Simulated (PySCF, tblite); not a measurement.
Isomers of C4H12N2O2Si, one GFN2-xTB conformer each. Single-point energies are computed at PBE0/pcSseg-1 (PySCF, gas phase, no added dispersion term), electronic only.

Task: Rank them by PBE0/pcSseg-1 energy, lowest first (kcal/mol).
A. `[CH3:1][CH2:2][NH:3][C:4](=[O:5])[Si@H:6]([NH2:7])[O:8][CH3:9]` with C1–C2–N3–C4 -118°, C2–N3–C4–O5 -1°, N3–C4–Si6–N7 120°, C4–Si6–N7–H 39° and 175°, C4–Si6–O8–C9 175°
B. `[CH2:1]=[CH:2][CH2:3][O:4][Si@@:5]([NH2:6])([OH:7])[NH:8][CH3:9]` with C1–C2–C3–O4 136°, C2–C3–O4–Si5 179°, C3–O4–Si5–N6 60°, O4–Si5–N6–H -66° and 77°, O4–Si5–O7–H -20°

Result: B (0.0), A (22.7).

As drawn, the lower has an O–H bond and a C=C bond outside aromatic rings, which the higher lacks; the higher has a C=O bond, a C(=O)–N unit and an Si–C bond, which the lower lacks. GFN2-xTB itself gives, in the same order: 0.0, 11.2. Both levels put the same isomer lowest.

Task: Which frontier levels, dipoles and rotational constants go with these structures?

Result: 
```tsv
SMILES	HOMO (eV, PBE0/pcSseg-1)	LUMO (eV)	dipole (D)	A, B, C (MHz)
C=CCO[Si@@](N)(O)NC	-6.70	0.26	1.49	2492, 675.4, 635.0
CCNC(=O)[Si@H](N)OC	-6.59	0.28	3.48	2131, 774.8, 609.4
```

Task: What happens when harmonic zero-point energies from GFN2-xTB frequencies are added?

Result: 
```
             SMILES  ZPE (kcal/mol)  electronic (kcal/mol)  with ZPE (kcal/mol)
C=CCO[Si@@](N)(O)NC           104.2                    0.0                  0.0
CCNC(=O)[Si@H](N)OC           104.3                   22.7                 22.8
```

The zero-point energies span 0.1 kcal/mol. The order is unchanged.

Wall-clock times with 21 atoms in the input: PBE0/pcSseg-1 NMR shielding in PySCF (2 runs), 84 s to 2.2 min each. They ran on one thread of Arm Neoverse N1 or Intel Xeon at 2.5 GHz. The hosts were shared, so the times are rough.
